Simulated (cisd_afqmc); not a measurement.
Input (AFQMC/CISD/cc-pVDZ; cisd_afqmc is a phaseless AFQMC code with CISD trial states that reads the integrals written by the unnamed code):

Unnamed-code input:
```python
import cisd_afqmc

open("ham.yaml", "w").write("""\
crystal:
  periodic: [false, false, false]
  atoms:
    - {symbol: B, position_ang: [-1.27068587, -0.10950145, -0.39638456]}
    - {symbol: H, position_ang: [-1.85765845, -0.53664260, 0.56733728]}
    - {symbol: H, position_ang: [-1.59418878, 1.01118549, -0.70485304]}
    - {symbol: H, position_ang: [-1.23775830, -0.87867000, -1.32538493]}
    - {symbol: O, position_ang: [1.24901483, 0.10763394, 0.38962438]}
    - {symbol: C, position_ang: [0.17515271, 0.01509380, 0.05463808]}
basis:
  gaussian:
    orbitals: cc-pVDZ
magnetization: {spin_polarized: false}
correlation: {method: ccsd, electrons: outside_noble_gas, hamiltonian_folder: ham}
""")
rep = cisd_afqmc.dft("ham.yaml")
e_ccsd = rep["correlation"]["coupled_cluster"]["energy"]["hartree"]
out = cisd_afqmc.run("ham", e_ccsd, trial="CISD", walkers=100, populations=8, threads=8, dt=0.005, steps=40, early=24, settle=10, least=32,
    cut=5e-5, rank_cut=2e-4, target=0.0004, seconds=1500, seed=1, memory=17280, gpu=False)
```

Output:

```
orbitals 54, occupied [8], factors 318 of 519, rank of the doubles 172 of 368
E(HF) = -139.151354
E(CCSD) on the cut factors = -139.581732, shift to the whole factors -0.000014
Energy of the trial state on the determinant = -139.581730
  tau behind 7.2 of longer steps, mean of the populations' last blocks
   2.0  -139.60152
   4.0  -139.59758
   6.0  -139.59764
   8.0  -139.59639
  10.0  -139.59872
  12.0  -139.59991
  14.0  -139.60461
  16.0  -139.59698
  18.0  -139.59832
  20.0  -139.59755
blocks 884 (3 outliers left out), error by blocks joined: 1: 0.00026, 2: 0.00030, 4: 0.00036, 8: 0.00038, 16: 0.00039
E(AFQMC/CISD) = -139.59870 +/- 0.00039
```
